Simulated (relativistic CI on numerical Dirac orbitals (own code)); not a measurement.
Cf⁴⁺: 5f valence photoemission

Computed with this model: Dirac-Coulomb-Breit CI, separate exchange-only KLI orbitals for each configuration, model QED, multiplet model of photoemission in the sudden approximation, unscaled Slater integrals; configurations [Rn] 5f8 → [Rn] 5f7; 80 K; Lorentzian 0.2 eV and Gaussian 0.3 eV FWHM. Energies are those of the free ion, without screening or charge transfer. The energies are binding energies and can lie tens of eV above those of solids. S is read from ⟨S²⟩ = S(S + 1).

Field parameters in Wybourne normalisation. The field is a parameter set, without covalency.

Computed curve for D3h, B20 = 2500, B40 = 230, B60 = -2860, B66 = 1230 cm⁻¹, scaled to 100 at the maximum (points under 2 are left out and the grid is thinned):

| Energy (eV) | Intensity |
| --- | --- |
| 50.8 | 2.0 |
| 51.0 | 3.8 |
| 51.2 | 10.9 |
| 51.4 | 38.2 |
| 51.6 | 56.2 |
| 51.8 | 24.2 |
| 52.0 | 6.8 |
| 52.3 | 2.3 |
| 54.2 | 2.6 |
| 54.4 | 5.5 |
| 54.6 | 16.5 |
| 54.8 | 26.6 |
| 55.0 | 16.6 |
| 55.2 | 16.1 |
| 55.4 | 21.0 |
| 55.6 | 26.4 |
| 55.8 | 53.5 |
| 56.0 | 96.4 |
| 56.2 | 91.5 |
| 56.4 | 58.4 |
| 56.7 | 18.2 |
| 56.9 | 12.9 |
| 57.1 | 12.4 |
| 57.3 | 28.3 |
| 57.5 | 47.8 |
| 57.7 | 33.1 |
| 57.9 | 25.6 |
| 58.1 | 36.6 |
| 58.3 | 30.1 |
| 58.5 | 14.3 |
| 58.7 | 14.1 |
| 58.9 | 19.6 |
| 59.1 | 12.1 |
| 59.4 | 6.4 |
| 59.6 | 9.4 |
| 59.8 | 6.7 |
| 60.0 | 3.3 |
| 60.2 | 2.2 |
| 60.6 | 2.6 |
| 60.8 | 2.1 |

The ground state has S = 2.79, and the centroid lies at 55.96 eV.
